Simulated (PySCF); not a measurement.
**Functional benchmark on one molecule**

Molecule: SMILES COP(=O)(OC)OC, C3H9O4P.

Geometry:
| atom | x (Å) | y (Å) | z (Å) |
| --- | --- | --- | --- |
| C1 | 2.313 | -1.152 | 0.024 |
| O2 | 0.966 | -1.054 | -0.410 |
| P3 | 0.002 | 0.026 | 0.272 |
| O4 | 0.114 | 0.158 | 1.741 |
| O5 | -1.432 | -0.400 | -0.297 |
| C6 | -2.133 | -1.471 | 0.312 |
| O7 | 0.315 | 1.344 | -0.578 |
| C8 | -0.204 | 2.591 | -0.146 |
| H9 | 2.928 | -0.370 | -0.449 |
| H10 | 2.378 | -1.056 | 1.119 |
| H11 | 2.686 | -2.138 | -0.283 |
| H12 | -1.738 | -2.438 | -0.039 |
| H13 | -3.186 | -1.382 | 0.016 |
| H14 | -2.052 | -1.419 | 1.409 |
| H15 | -0.150 | 2.677 | 0.951 |
| H16 | 0.407 | 3.378 | -0.606 |
| H17 | -1.249 | 2.706 | -0.471 |

Geometry PBE0-D3(BJ)/def2-SVP throughout; GIAO in PySCF 2.14.0 with density-fitted response routines, gas phase, one conformer, non-relativistic; equivalent atoms averaged; basis pcSseg-1.

Reference values (measured; solution; E. Pretsch, P. Bühlmann, M. Badertscher, Structure Determination of Organic Compounds, 4th ed., Springer 2009): δ(H9/H10/H11/H12/H13/H14/H15/H16/H17) = 3.78 ppm. Computed shifts are taken against TMS, calculated as an isolated molecule at each level.

Problem. How do the functionals LDA, B3LYP, PBE0, WP04, B97-2, BHandHLYP perform against the reference? Times are CPU seconds on 1 thread of an Arm Neoverse V2, shared host.

Solution. 
```csv
functional,kind,H9/H10/H11/H12/H13/H14/H15/H16/H17,abs. error H,core-s
LDA,LDA,3.78,0.00,24
B3LYP,global hybrid,3.70,0.08,20
PBE0,global hybrid,3.67,0.11,19
WP04,global hybrid,3.59,0.19,20
B97-2,global hybrid,3.67,0.11,20
BHandHLYP,global hybrid,3.66,0.12,19
```

For 1H the closest is LDA (0.00 ppm) and the furthest WP04 (0.19 ppm). One molecule is a small sample, and vibrational and solvent effects are absent from the calculation.
